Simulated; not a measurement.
Results of a calculation; reference values are marked as such.
Species: Cf7+. Configuration: [Rn] 5f5.

Code: a radial shooting solver on a logarithmic mesh with Libxc functionals. Model: scalar-relativistic Kohn-Sham, r2SCAN, spin-unpolarised, spherical densities, finite nucleus; meta-GGA in the generalised Kohn-Sham scheme; Fermi nuclear charge, rms radius 5.84 fm (estimated from 0.836 A^(1/3) + 0.57 fm).

Energy parts (hartree):
total: -32905.3874
kinetic: 39783.4283
electron-nucleus: -83933.6563
Hartree: 11770.5473
exchange-correlation: -525.7067

Orbitals (lengths in bohr, moments of r in powers of bohr; r(max) is where P^2 peaks):
| orbital | occ. | eigenvalue (hartree) | r(max) |
|---|---|---|---|
| 1s | 2 | -4988.407 | 0.007210 |
| 2s | 2 | -960.7735 | 0.04368 |
| 2p | 6 | -780.0648 | 0.03806 |
| 3s | 2 | -251.0867 | 0.1241 |
| 3p | 6 | -201.5057 | 0.1285 |
| 3d | 10 | -162.4594 | 0.1055 |
| 4s | 2 | -69.59945 | 0.2756 |
| 4p | 6 | -53.39351 | 0.2974 |
| 4d | 10 | -38.44490 | 0.3001 |
| 4f | 14 | -23.16835 | 0.2580 |
| 5s | 2 | -18.97870 | 0.5641 |
| 5p | 6 | -13.80432 | 0.6282 |
| 5d | 10 | -8.66199 | 0.6985 |
| 5f | 5 | -3.82525 | 0.8297 |
| 6s | 2 | -5.61025 | 1.151 |
| 6p | 6 | -4.16459 | 1.341 |

The highest occupied level is 5f at -104.09 eV. The electron density at the nucleus is 1.149e+07 e/bohr^3 (large components only). The density falls to 0.001 e/bohr^3 at r = 2.89 bohr. For comparison, the ionisation energy in NIST's Atomic Spectra Database is 113 eV (theoretical). In exact Kohn-Sham theory the highest level is minus the ionisation energy, but local and semilocal functionals leave it too shallow, through self-interaction and a potential that decays too fast; potentials with the right tail come closer. Summed over all electrons, <r^2> = 36.96 bohr^2, which gives a Langevin (diamagnetic) susceptibility term of -29.3 x 10^-6 cm^3/mol.

Beside tabulated values, note that spin-unpolarised runs miss the spin-polarisation part of the exchange energy of open shells, and scalar-relativistic runs lack spin-orbit coupling.

The run behind this needed 0.2 s on one thread of Arm Neoverse N1. The host was shared with other jobs, which can slow a run.
